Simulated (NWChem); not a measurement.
Molecule: Al$_{2}$N$_{2}$H$_{4}$F$_{4}$; SMILES of its parts [NH2][Al]([F])[F].[NH2][Al]([F])[F]

```xyz
12

Al     0.0000     1.3850     0.0000
Al     0.0000    -1.3850     0.0000
N      0.0000     0.0000     1.3538
H     -0.8200     0.0000     1.9637
H      0.8200     0.0000     1.9637
F      1.4483     2.2072     0.0000
F     -1.4483     2.2072     0.0000
N      0.0000     0.0000    -1.3538
H     -0.8200     0.0000    -1.9637
H      0.8200     0.0000    -1.9637
F      1.4483    -2.2072     0.0000
F     -1.4483    -2.2072     0.0000
```
Atoms are numbered in this order, from 1.

Results from NWChem. The geometry was optimised at PBE0/def2-SVP. Atomic charges in e: unrestrained fits to the electrostatic potential beside Mulliken populations; buried atoms are poorly determined by the fit.

What does the run give for B3LYP/def2-SVP? Quantities: ESP Al1; Mulliken Al1; ESP Al2; Mulliken Al2; ESP N3; Mulliken N3; ESP F6; Mulliken F6; ESP F7; Mulliken F7; relative RMS misfit of the potential (%).

The ESP Al1 is 1.11, the Mulliken Al1 is 0.94 and the ESP Al2 comes out as 1.11. The Mulliken Al2 comes out as 0.94 and the ESP N3 is -0.72. The Mulliken N3 comes out as -0.48, the ESP F6 is -0.48 and the Mulliken F6 is -0.40. The ESP F7 is -0.48. The Mulliken F7 is -0.40 and the relative RMS misfit of the potential (%) is 10.
